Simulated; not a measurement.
Values are calculated unless marked as measured or tabulated.
Species: the mendelevium ion Md4+. Configuration: [Hg] 5f11 6p5 6d1 (not the ground configuration).

Level of theory: Dirac Kohn-Sham, LDA (Slater exchange, Perdew-Wang correlation), spin-unpolarised, spherical densities, finite nucleus; open shells are shared between the two j in proportion to 2j + 1; Fermi nuclear charge, rms radius 5.89 fm (estimated from 0.836 A^(1/3) + 0.57 fm) (a radial shooting solver on a logarithmic mesh with Libxc functionals).

Energy parts (hartree):
part                       energy
total                 -35789.1869
kinetic                46377.4254
electron-nucleus      -94608.9938
Hartree                12994.9489
exchange-correlation    -552.5674

Orbitals (lengths in bohr, moments of r in powers of bohr):
orbital     occ.  eigenvalue (hartree)   <1/r>      <r^2>       <r^4>  small-component weight
1s1/2          2             -5354.858   146.2  0.0001992   1.176e-07                1.59e-01
2s1/2          2             -1039.076   37.86   0.002885  0.00001513                3.82e-02
2p1/2          2             -1007.299   37.97   0.001935   8.334e-06                3.85e-02
2p3/2          4             -781.2253   25.41   0.003089  0.00001882                3.11e-02
3s1/2          2             -271.2075   13.60    0.01876   0.0005378                1.33e-02
3p1/2          2             -256.2252   13.54    0.01664   0.0004456                1.33e-02
3p3/2          4             -202.8833   10.20    0.02265   0.0008038                1.11e-02
3d3/2          4             -179.1815   10.11    0.01679   0.0004959                1.10e-02
3d5/2          6             -169.0048   9.508    0.01836   0.0005826                1.05e-02
4s1/2          2             -74.00109   5.837    0.08541     0.01044                5.00e-03
4p1/2          2             -66.97111   5.738    0.08400     0.01033                4.91e-03
4p3/2          4             -52.41527   4.590     0.1096     0.01741                4.06e-03
4d3/2          4             -41.28460   4.420     0.1063     0.01728                3.85e-03
4d5/2          6             -38.71474   4.207     0.1141     0.01980                3.66e-03
4f5/2          6             -24.03280   3.974     0.1025     0.01816                3.31e-03
4f7/2          8             -23.31431   3.894     0.1060     0.01936                3.23e-03
5s1/2          2             -18.53262   2.663     0.3461      0.1672                1.76e-03
5p1/2          2             -15.59243   2.554     0.3672      0.1913                1.66e-03
5p3/2          4             -11.75647   2.111     0.4794      0.3267                1.33e-03
5d3/2          4              -7.43995   1.896     0.5737      0.4913                1.11e-03
5d5/2          6              -6.87132   1.809     0.6187      0.5727                1.04e-03
5f5/2    4.71429              -2.08505   1.342      1.142       2.425                6.11e-04
5f7/2    6.28571              -1.99578   1.307      1.204       2.709                5.84e-04
6s1/2          2              -4.04610   1.132      1.602       3.637                4.50e-04
6p1/2    1.66667              -3.12381   1.022      1.923       5.362                3.74e-04
6p3/2    3.33333              -2.45327  0.8424      2.637       10.07                2.73e-04
6d3/2        0.4              -1.40099  0.6324      4.509       30.74                1.55e-04
6d5/2        0.6              -1.34135  0.6051      4.873       35.73                1.44e-04
7s1/2          0              -1.31599  0.4874      7.710       81.97                1.04e-04
7p1/2          0              -1.06968  0.4330      9.761       132.2                8.50e-05
7p3/2          0              -0.93198  0.3821      12.40       212.0                7.11e-05

The highest occupied level is 6d5/2 at -36.500 eV. The density falls to 0.001 e/bohr^3 at r = 3.37 bohr. Summed over all electrons, <r^2> = 45.94 bohr^2, which gives a Langevin (diamagnetic) susceptibility term of -36.4 x 10^-6 cm^3/mol.

The calculation behind this took 0.21 s of wall time on one thread (processor not recorded).
